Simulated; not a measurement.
Spin states of trisilane, started from a rough parent molecule geometry. Each multiplicity (1, 3) was relaxed separately from this start (or a copy with other small noise):

```xyz
11

Si     1.8712     0.7144    -0.0281
Si     0.1782    -0.8744    -0.1162
Si    -1.9710    -0.0740     0.1412
H      3.1789     0.2193    -0.1614
H      1.6154     1.6710    -1.1012
H      1.8085     1.4864     1.1927
H      0.4289    -1.9367     0.9537
H      0.2952    -1.6712    -1.3617
H     -2.2313     0.8695    -0.9774
H     -2.1258     0.6465     1.3715
H     -3.0484    -1.0508     0.0869
```

Charge 0. Energies are electronic, without zero-point terms. Runs at multiplicity 5 are not shown (unconverged, doubtful or too high), so this orders the listed states alone. The multiplicity alone is fixed; the spatial state is the one that the search reached.

Results with PBE0/def2-TZVP (unrestricted):

| state | ΔE (kcal/mol) | <S²> | point group | bonding | Hessian |
|---|---|---|---|---|---|
| singlet | 0.0 | 0.00 | C2v | same bonds | minimum |
| triplet | 73.5 | 2.01 | Cs | separated H5Si2 + H3Si (closest contact Si···H 3.8 Å), [SiH2][SiH3].[SiH3] | very flat minimum (lowest mode 2i cm⁻¹; its symmetry is not resolved) |

- singlet: Bond lengths (Å): Si1–Si2 2.341, Si1–H4 1.488, Si1–H5 1.488, Si1–H6 1.488, Si2–Si3 2.341, Si2–H7 1.490, Si2–H8 1.490, Si3–H9 1.488 (the first ones only); angles (°): Si2–Si1–H4 110.9, Si2–Si1–H5 110.0, Si2–Si1–H6 110.0, H4–Si1–H5 108.7, H4–Si1–H6 108.7, H5–Si1–H6 108.5, Si1–Si2–Si3 111.4, Si1–Si2–H7 109.4 (the first ones only).
- triplet: Bond lengths (Å): Si1–Si2 2.326, Si1–H4 1.490, Si1–H5 1.487, Si1–H6 1.487, Si2–H7 1.489, Si2–H8 1.489, Si3–H9 1.486, Si3–H10 1.486 (the first ones only); angles (°): Si2–Si1–H4 112.7, Si2–Si1–H5 109.0, Si2–Si1–H6 109.0, H4–Si1–H5 108.5, H4–Si1–H6 108.5, H5–Si1–H6 109.1, Si1–Si2–H7 114.7, Si1–Si2–H8 114.7 (the first ones only); closest contact between the pieces: Si2···H9 3.79.

triplet: Which piece holds the spin is not read from the run.
triplet: Distances between the pieces and their soft modes are only loosely converged.
